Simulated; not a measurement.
I28+, configuration [Ar] 3d7. Calculated with a radial shooting solver on a logarithmic mesh with Libxc functionals: Dirac Kohn-Sham, PBE, spin-unpolarised, spherical densities, finite nucleus; open shells fill j = l - 1/2 first; Fermi nuclear charge, rms radius 4.75 fm.

Spin-orbit splittings of the eigenvalues, e(l+1/2) - e(l-1/2), with zeta = 2 splitting/(2l+1) and mean radii in bohr:

| shell | occ. | splitting (eV) | zeta (eV) | <r> j=l-1/2 | <r> j=l+1/2 |
|---|---|---|---|---|---|
| 2p | 6 | 300.9 | 200.6 | 0.09807 | 0.1037 |
| 3p | 6 | 62.61 | 41.74 | 0.2902 | 0.3002 |
| 3d | 7 | 13.81 | 5.526 | 0.2671 | 0.2702 |

The calculation behind this needed 0.08 s of wall time on one thread (processor not recorded).
